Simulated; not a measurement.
Geometry optimisation, RKS PBE/def2-SVP.

The input (input.yaml):

```yaml
crystal:
  periodic: [false, false, false]
  atoms:
    - { symbol: Ga, position_ang: [-0.067388, -0.238913, -0.385939] }
    - { symbol: C, position_ang: [0.032492, -0.223408, 2.797815] }
    - { symbol: H, position_ang: [-0.820269, -0.475005, 3.464299] }
    - { symbol: H, position_ang: [0.943562, -0.679089, 3.245902] }
    - { symbol: C, position_ang: [0.182204, 1.291706, 2.638083] }
    - { symbol: H, position_ang: [0.365824, 1.778693, 3.617915] }
    - { symbol: H, position_ang: [1.035508, 1.568264, 1.986472] }
    - { symbol: H, position_ang: [-0.728843, 1.758138, 2.208673] }
    - { symbol: C, position_ang: [1.793234, -0.079742, -1.055042] }
    - { symbol: H, position_ang: [2.125865, -1.125549, -1.239005] }
    - { symbol: H, position_ang: [1.719483, 0.40888, -2.054944] }
    - { symbol: C, position_ang: [2.803793, 0.668816, -0.170033] }
    - { symbol: H, position_ang: [3.816174, 0.673826, -0.623721] }
    - { symbol: H, position_ang: [2.524574, 1.729465, -0.009752] }
    - { symbol: H, position_ang: [2.907692, 0.207874, 0.830838] }
    - { symbol: H, position_ang: [-1.294571, 0.754385, -0.357693] }
    - { symbol: F, position_ang: [-0.512125, -1.864948, 0.062285] }
    - { symbol: H, position_ang: [-0.166208, -0.789293, 1.860246] }
basis:
  gaussian: { orbitals: def2-SVP }
hamiltonian:
  xc: pbe
relax:
  f_tol: 0.03
  max_steps: 50
```

Run as:

```bash
$ dft run input.yaml --threads 4 --pin off --max-ram 5120MiB --backend cpu --events-out ev --progress --plain --runs-dir out
```

Q: Where does it end, and by what steps?

A: The forces met the threshold. After 13 steps the energy has fallen by 0.134 eV; H18 moved furthest, 0.80 Å.

| step | energy less start (eV) | largest force component (eV/Å) | accepted |
| --- | --- | --- | --- |
| 0 | 0.0000 | 1.328 | yes |
| 1 | -0.0702 | 0.459 | yes |
| 2 | 0.0073 | 0.988 | no |
| 3 | -0.0873 | 0.056 | yes |
| 4 | -0.0926 | 0.091 | yes |
| 5 | -0.1014 | 0.174 | yes |
| 6 | -0.1060 | 0.288 | yes |
| 7 | -0.1132 | 0.170 | yes |
| 8 | -0.1216 | 0.152 | yes |
| 9 | -0.1085 | 0.388 | no |
| 10 | -0.1292 | 0.091 | yes |
| 11 | -0.1324 | 0.066 | yes |
| 12 | -0.1341 | 0.039 | yes |
| 13 | -0.1344 | 0.012 | yes |

```xyz
18
Properties=species:S:1:pos:R:3
Ga -0.032 0.111 -0.544
C -0.002 -0.345 3.239
H -0.730 -0.301 4.076
H 0.983 -0.616 3.671
C 0.058 0.986 2.494
H 0.386 1.827 3.140
H 0.802 0.955 1.660
H -0.926 1.269 2.068
C 1.856 0.013 -1.147
H 2.092 -1.070 -1.222
H 1.868 0.414 -2.184
C 2.898 0.739 -0.282
H 3.916 0.652 -0.718
H 2.682 1.823 -0.182
H 2.951 0.319 0.743
H -1.192 1.163 -0.740
F -0.633 -1.413 0.187
H -0.315 -1.160 2.556
```

Time of the run: 57 s on 4 threads of Arm Neoverse N1 (shared host), peak memory 0.24 GiB.
